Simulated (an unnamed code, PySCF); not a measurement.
The pair A = HF (SMILES F) (first 2 atoms), B = CHF3 (SMILES FC(F)F); geometry from B3LYP-D3(BJ)/def2-TZVP.
(charge 0, multiplicity 1):
```xyz
7

F      0.2502     0.2326    -0.1442
H     -0.0247     0.9142     0.4229
F     -0.1762     1.1191     2.4388
C      0.2081    -0.0561     3.0036
F     -0.8318    -0.5392     3.6869
F      1.2019     0.2067     3.8550
H      0.5263    -0.7493     2.2263
```

Rows in 6-31G* carry no dispersion term and start afresh at each structure (6-31G* with six Cartesian d functions). MP2/6-31G* freezes PySCF's default core.

Codes used: unnamed code (Gaussian orbitals); PySCF for 6-31G* rows. Each number belongs to the level named beside it.

Total energies (hartree), monomers frozen at their geometry in the pair:

| structure | HF/6-31G* | PBE/def2-TZVPPD | MP2/6-31G* |
|---|---|---|---|
| AB | -436.7783378 | -438.4699660 | -437.5979398 |
| A in the pair's basis | -100.0047996 | -100.3967270 | -100.1854937 |
| B in the pair's basis | -336.7702261 | -338.0692605 | -337.4089881 |
| A | -100.0025486 | -100.3966801 | -100.1821381 |
| B | -336.7689377 | -338.0692009 | -337.4067689 |

**Question.** Work out the interaction energy without and with the counterpoise correction, and the superposition error, for each level.

**Answer.** 
E(AB) − E(A) − E(B), times 627.509 kcal/mol, with the monomers in their own basis and then in the pair's basis:
- HF/6-31G*: -4.30 uncorrected, -2.08 corrected; the monomers gain 2.22 kcal/mol from borrowed functions
- PBE/def2-TZVPPD: -2.56 uncorrected, -2.50 corrected; the monomers gain 0.07 kcal/mol from borrowed functions
- MP2/6-31G*: -5.67 uncorrected, -2.17 corrected; the monomers gain 3.50 kcal/mol from borrowed functions

The unnamed code is an electronic-structure program.
